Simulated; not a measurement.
Program: an electronic-structure code. Geometries: PBE0-D4/def2-TZVP. ΔE: electronic, gas phase. CCSD(T)/CBS adds triple-zeta CCSD(T) − MP2 to the extrapolated MP2 energy (def2 sets, frozen cores). Functionals use def2-TZVPP. Scalar relativity is left out up to krypton. Each species was taken in one conformer, which may not be the lowest.

Consider the redistribution: `C[O][ZnH]` + `COB(Cl)OC` → `C[O][Zn][O]C` + `COBCl`.

```json
{"level": "B2PLYP", "ΔE (eV)": "1.11"}
{"level": "BLYP", "ΔE (eV)": "1.03"}
{"level": "r2SCANh", "ΔE (eV)": "1.21"}
{"level": "HF/def2-QZVPP", "ΔE (eV)": "1.15"}
```

(1) What does CCSD(T)/CBS give? (Estimate.)

(2) What do rigid-rotor, harmonic-oscillator terms from PBE0-D4/def2-TZVP frequencies (298.15 K, 1 bar) make of the CCSD(T)/CBS value? (Estimate.)

Largest T1 diagnostic among the species: 0.017.

## Answers

(1) The program gave: +1.10 eV. The listed levels differ from it by 0.01, -0.07, 0.11, 0.05 eV.

(2) The program gave: ΔZPE = +0.01 eV, ΔH = +1.12 eV, ΔS = 10 J/(mol·K), ΔG = +1.09 eV. Modes under 50 cm⁻¹ make the entropy rough.

The D4 term adds +0.07 eV with B3LYP and +0.04 eV with PBE0; it sums over pairs of atoms, weighted by their polarisabilities, and B3LYP, whose exchange is more repulsive, gets the larger term. In def2-TZVPP, CCSD(T) changes the Hartree–Fock value by −0.04 eV (the triples alone add −0.00 eV) and MP2 by −0.06 eV.

B3LYP here is the variant with VWN-RPA as its local correlation; programs differ in this.

Wall-clock times of runs on species here (7 to 12 atoms): PBE0-D4/def2-TZVPP single point (4 runs), 2 to 3.8 s each; MP2/def2-QZVPP single point (2 runs), 17 to 32 s each; PBE0-D4/def2-TZVP vibrational analysis (4 runs), 59 s to 3.7 min each; CCSD(T)/def2-TZVPP single point (2 runs), 38 s to 6 min each. They ran on 2 to 4 threads of AMD EPYC 7R13 or Arm Neoverse V2 (where recorded). Some hosts were shared with other jobs. The program was a development build.
